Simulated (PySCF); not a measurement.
Species: C5H10OSi.
Structure used (PBE0-D3(BJ)/def2-SVP), in Å, numbered top down from 1:
```xyz
17
C5H10OSi angstrom
C      2.5193   -0.0438   -0.8642
O      1.5265   -0.8107   -0.2649
C      0.5662   -0.0385    0.4186
C     -0.3350   -0.9455    1.2087
C     -1.6648   -0.8302    1.0923
C     -2.2474    0.1985    0.1598
Si    -0.7029    0.8962   -0.6989
H      2.1074    0.6593   -1.6183
H      3.0859    0.5567   -0.1234
H      3.2163   -0.7249   -1.3722
H      1.0835    0.6625    1.1121
H      0.1295   -1.6879    1.8664
H     -2.3345   -1.4750    1.6730
H     -2.9811   -0.2489   -0.5313
H     -2.7904    0.9833    0.7151
H     -0.5838    0.4708   -2.1267
H     -0.6132    2.3879   -0.6289
```

The calculation used core-valence-separated Tamm–Dancoff BHandHLYP/aug-pcX-1 (pcseg-1 on H, def2-SVPD on Si) in PySCF, non-relativistic, gas phase, PBE0-D3(BJ)/def2-SVP geometry. BHandHLYP without relativity tends to put these K edges a few eV too low, so spacings mean more than positions.

The lowest roots of each edge with f over 0.003 (five at most, numbered afresh; weaker and dark ones are left out), with transition dipoles (au) in the frame of the coordinates:

```
root  edge  E (eV)       f       μx       μy       μz
   1     C  282.76  0.0563  -0.0014   0.0592   0.0679
   2     C  282.82  0.0676  -0.0001  -0.0666  -0.0729
   3     C  285.26  0.0080  -0.0197   0.0232  -0.0148
   4     C  285.50  0.0033   0.0084   0.0112   0.0167
   5     C  285.88  0.0205  -0.0407  -0.0020   0.0355
   6     O  533.17  0.0161  -0.0149   0.0299   0.0111
   7     O  533.89  0.0066   0.0087   0.0205  -0.0032
   8     O  534.10  0.0170   0.0287  -0.0006  -0.0219
   9     O  534.49  0.0063   0.0195   0.0099  -0.0023
  10     O  535.11  0.0052   0.0127  -0.0138   0.0069
```

Problem. Molecules are fixed in this frame and the field points along (1, 0, −1)/√2. What effective strengths 3 f cos²θ do the roots have (θ between field and μ)?

Solution. root 1 (C4): 0.050, root 2 (C5): 0.055, root 3 (C6): 0.000, root 4 (C6): 0.001, root 5 (C6): 0.061, root 6 (O2): 0.013, root 7 (O2): 0.003, root 8 (O2): 0.050, root 9 (O2): 0.009, root 10 (O2): 0.001. Averaged over all orientations cos²θ is 1/3, which gives f back.

One conformer stands for the species.

Run time: the PySCF run behind this (17 atoms in its input) took 32 s on one thread of Arm Neoverse V2, with a peak memory of 1.2 GiB. The host was shared with other jobs.
